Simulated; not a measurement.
Results of the Gaussian-basis code of the program.

C2H7NOSi, SMILES `CN1C[SiH]1O` at its PBE0-D4/def2-TZVP geometry, where that method's forces vanish. Charge 0, multiplicity 1.

```json
{"atom": "C1", "x (Å)": "-0.1016", "y (Å)": "0.4402", "z (Å)": "-1.6779"}
{"atom": "N2", "x (Å)": "-0.1138", "y (Å)": "0.2468", "z (Å)": "-0.2616"}
{"atom": "C3", "x (Å)": "1.1214", "y (Å)": "0.1222", "z (Å)": "0.5645"}
{"atom": "Si4", "x (Å)": "-0.3993", "y (Å)": "-0.7840", "z (Å)": "1.0281"}
{"atom": "O5", "x (Å)": "-1.4884", "y (Å)": "-0.4055", "z (Å)": "2.1853"}
{"atom": "H6", "x (Å)": "0.5634", "y (Å)": "-0.2696", "z (Å)": "-2.1907"}
{"atom": "H7", "x (Å)": "0.2321", "y (Å)": "1.4522", "z (Å)": "-1.9350"}
{"atom": "H8", "x (Å)": "-1.1093", "y (Å)": "0.3088", "z (Å)": "-2.0787"}
{"atom": "H9", "x (Å)": "1.4699", "y (Å)": "1.0462", "z (Å)": "1.0287"}
{"atom": "H10", "x (Å)": "1.9417", "y (Å)": "-0.4377", "z (Å)": "0.1014"}
{"atom": "H11", "x (Å)": "-0.4937", "y (Å)": "-2.2488", "z (Å)": "0.8795"}
{"atom": "H12", "x (Å)": "-1.6224", "y (Å)": "0.5291", "z (Å)": "2.3564"}
```

(1) For each bond, give half the difference of the two atoms' forces along it (eV/Å; positive pushes the atoms apart) under PBE-D4, r2SCAN-D4, B3LYP-D4, ωB97M-V in def2-TZVPP. (Estimate.)

## Answers

(1) The calculation gave: 
```json
{"bond": "C1–N2", "length (Å)": "1.429", "PBE-D4": "-0.06", "r2SCAN-D4": "0.12", "B3LYP-D4": "0.15", "ωB97M-V": "0.24"}
{"bond": "C1–H6", "length (Å)": "1.100", "PBE-D4": "0.11", "r2SCAN-D4": "-0.04", "B3LYP-D4": "-0.06", "ωB97M-V": "-0.11"}
{"bond": "C1–H7", "length (Å)": "1.096", "PBE-D4": "0.11", "r2SCAN-D4": "-0.04", "B3LYP-D4": "-0.07", "ωB97M-V": "-0.11"}
{"bond": "C1–H8", "length (Å)": "1.092", "PBE-D4": "0.09", "r2SCAN-D4": "-0.04", "B3LYP-D4": "-0.08", "ωB97M-V": "-0.09"}
{"bond": "N2–C3", "length (Å)": "1.491", "PBE-D4": "0.24", "r2SCAN-D4": "0.23", "B3LYP-D4": "0.24", "ωB97M-V": "0.19"}
{"bond": "N2–Si4", "length (Å)": "1.676", "PBE-D4": "0.23", "r2SCAN-D4": "0.02", "B3LYP-D4": "0.03", "ωB97M-V": "-0.07"}
{"bond": "C3–Si4", "length (Å)": "1.830", "PBE-D4": "0.14", "r2SCAN-D4": "0.10", "B3LYP-D4": "0.18", "ωB97M-V": "0.11"}
{"bond": "C3–H9", "length (Å)": "1.091", "PBE-D4": "0.06", "r2SCAN-D4": "-0.05", "B3LYP-D4": "-0.13", "ωB97M-V": "-0.13"}
{"bond": "C3–H10", "length (Å)": "1.096", "PBE-D4": "0.06", "r2SCAN-D4": "-0.06", "B3LYP-D4": "-0.11", "ωB97M-V": "-0.11"}
{"bond": "Si4–O5", "length (Å)": "1.634", "PBE-D4": "0.23", "r2SCAN-D4": "0.04", "B3LYP-D4": "0.11", "ωB97M-V": "0.12"}
{"bond": "Si4–H11", "length (Å)": "1.475", "PBE-D4": "-0.06", "r2SCAN-D4": "-0.06", "B3LYP-D4": "-0.17", "ωB97M-V": "-0.19"}
{"bond": "O5–H12", "length (Å)": "0.960", "PBE-D4": "0.34", "r2SCAN-D4": "0.01", "B3LYP-D4": "-0.02", "ωB97M-V": "-0.06"}
```

B3LYP here is the variant with VWN-RPA as its local correlation; programs differ in this.

Wall times of runs on this molecule (12 atoms): PBE-D4/def2-TZVPP single point, 1.4 s; PBE0-D4/def2-TZVPP single point, 1.6 s; B3LYP-D4/def2-TZVPP single point, 2.5 s; B97M-V/def2-TZVPP single point, 3.3 s; PBE0-D4/def2-TZVP relaxation, 19 s; PBE0-D4/def2-TZVP vibrational analysis, 85 s. They ran on 4 threads of Intel Xeon 6985P-C. The hosts were shared, so the times are rough. The program was a development build.
